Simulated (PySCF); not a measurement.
## How methods differ on the ionisation energy of Ra⁴⁸⁺

Ra⁴⁸⁺ [Kr] 4d4 [4d3/2^4, M_J = 0] → Ra⁴⁹⁺ [Kr] 4d3 [4d3/2^3, M_J = 3/2], as a difference of total energies. Computed with PySCF 2.14 in an uncontracted even-tempered set (16 s from 6.8 bohr⁻², ratio 2.8; 14 p from 8.9 bohr⁻², ratio 2.8; 9 d from 8.9 bohr⁻², ratio 2.8; 3 f from 34 bohr⁻², ratio 3), with the two-component X2C-1e Hamiltonian. Correlated levels: [Ar] 3d10 frozen; the 90 highest virtual spinors dropped. "Screened" scales the spin-orbit matrix elements by Boettger's factors to mimic the two-electron term; Breit and QED terms are absent.

```
                    method  ionisation energy (eV)
           GHF (spin-free)                  2641.1
          GMP2 (spin-free)                  2641.1
 GHF (screened spin-orbit)                  2664.0
GMP2 (screened spin-orbit)                  2664.4
```

Breit and QED terms and the two-electron picture change are absent.

The spin-free rows relax to the high-spin LS determinant and lack the spin-orbit shift.

The labels give the starting determinants; with spin-orbit coupling the two ends relaxed to ⟨J²⟩ = 0.00, ⟨L²⟩ = 2.58, ⟨S²⟩ = 2.58 and ⟨J²⟩ = 3.76, ⟨L²⟩ = 7.66, ⟨S²⟩ = 2.18.

For comparison: 2662 ± 4 eV (theoretical estimate listed by NIST; NIST Atomic Spectra Database, ionization energies).
